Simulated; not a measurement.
Born–Oppenheimer molecular dynamics of H$_{9}$OPSi$_{2}$ (13 atoms, charge 0, multiplicity 1). It starts at the highest image of a converged band. Of that band: The profile has 2 maxima (images 3, 7) with wells between them (image 5): this band takes more than one step, which may be the mechanism or a detour left from its start path. Neighbouring images differ by up to 1.9 eV, so the band resolves the path poorly. A vibrational analysis at the climbing image gives one clearly imaginary mode, 850i cm⁻¹: a first-order saddle point.

The calculation used RKS PBE-D4/def2-SVP.

```
ensemble                      : NVE (velocity Verlet)
time step                     : 0.5 fs
steps asked                   : 200
starting velocities drawn for : 300 K
seed                          : 2321
```

First frame:

```xyz
13
Properties=species:S:1:pos:R:3
Si 0.275 -0.262 0.043
Si -0.087 0.169 2.640
H -1.587 0.167 2.719
H 0.457 -0.729 3.724
H 0.498 1.540 2.776
H 1.576 0.307 -0.409
O -0.681 1.167 0.065
H -1.640 0.992 0.015
H -0.619 -1.232 -0.671
P 1.810 -2.406 0.621
H 0.688 -3.306 0.742
H 1.822 -2.529 -0.817
H 0.693 -0.983 1.446
```

(1) What does the run give?

(2) What happens to the structure?

(3) How do temperature and energy run in time?

## Answers

(1) All steps were run.

- steps done: 200
- time covered: 100 fs
- mean temperature over the second half: 1434 K
- spread of the potential energy over the second half: 23.1 meV per atom
- mean potential energy of the second half above the start: -124.0 meV per atom

The conserved energy stayed within 0.12 meV per atom of its start (net change 0.076 meV per atom), so the integration is sound. The kinetic energy rose, since the run started high on the potential surface and went downhill. It ends in pieces (H4Si + H5OPSi), so much of that is their flight and rotation, not heat. A run of 0.1 ps of so small a system gives no equilibrium averages. The orbitals stay closed-shell, which can raise the energy where a bond breaks towards radicals; this wasn't checked here.

(2) Between its relaxed ends the band would form Si1–P10, Si2–H13 and break Si1–Si2, P10–H13. These pairs go: Si1–P10 2.70 → 2.25 Å, Si2–H13 1.83 → 1.51 Å, Si1–Si2 2.66 → 4.91 Å, P10–H13 1.99 → 4.16 Å. In the last frame they stand as after the step (other bonds may differ from the relaxed reactants and products). Also parted: Si1–H13 1.63 → 4.99 Å. It ends as H4Si + H5OPSi. Pairs count as bonded within 1.25 times the sum of covalent radii (0.12 Å more for H–H). Another seed would give other details.

(3) 
| time (fs) | T (K) | potential energy less start (eV) | conserved less start (meV/atom) |
| --- | --- | --- | --- |
| 0 | 300 | 0.000 | 0.00 |
| 3 | 198 | 0.146 | 0.10 |
| 6 | 170 | 0.186 | 0.08 |
| 9 | 172 | 0.182 | 0.04 |
| 12 | 120 | 0.257 | 0.11 |
| 15 | 188 | 0.160 | 0.07 |
| 18 | 243 | 0.082 | 0.06 |
| 21 | 307 | -0.009 | 0.06 |
| 24 | 316 | -0.022 | 0.06 |
| 27 | 319 | -0.025 | 0.09 |
| 30 | 461 | -0.228 | 0.04 |
| 33 | 526 | -0.320 | 0.09 |
| 36 | 622 | -0.457 | 0.05 |
| 39 | 708 | -0.580 | 0.07 |
| 42 | 788 | -0.692 | 0.11 |
| 45 | 973 | -0.957 | 0.04 |
| 48 | 1091 | -1.123 | 0.07 |
| 51 | 1204 | -1.284 | 0.08 |
| 54 | 1325 | -1.458 | 0.04 |
| 57 | 1383 | -1.539 | 0.08 |
| 60 | 1477 | -1.672 | 0.07 |
| 63 | 1570 | -1.805 | 0.05 |
| 66 | 1636 | -1.898 | 0.07 |
| 69 | 1692 | -1.978 | 0.06 |
| 72 | 1679 | -1.960 | 0.05 |
| 75 | 1640 | -1.904 | 0.06 |
| 78 | 1600 | -1.848 | 0.07 |
| 81 | 1551 | -1.778 | 0.07 |
| 84 | 1538 | -1.759 | 0.04 |
| 87 | 1457 | -1.644 | 0.07 |
| 90 | 1338 | -1.476 | 0.07 |
| 93 | 1223 | -1.312 | 0.04 |
| 96 | 1057 | -1.074 | 0.10 |
| 99 | 959 | -0.936 | 0.06 |

Run time: 3.5 min on 4 threads of Arm Neoverse V2, on a shared host, peak memory 0.15 GiB.
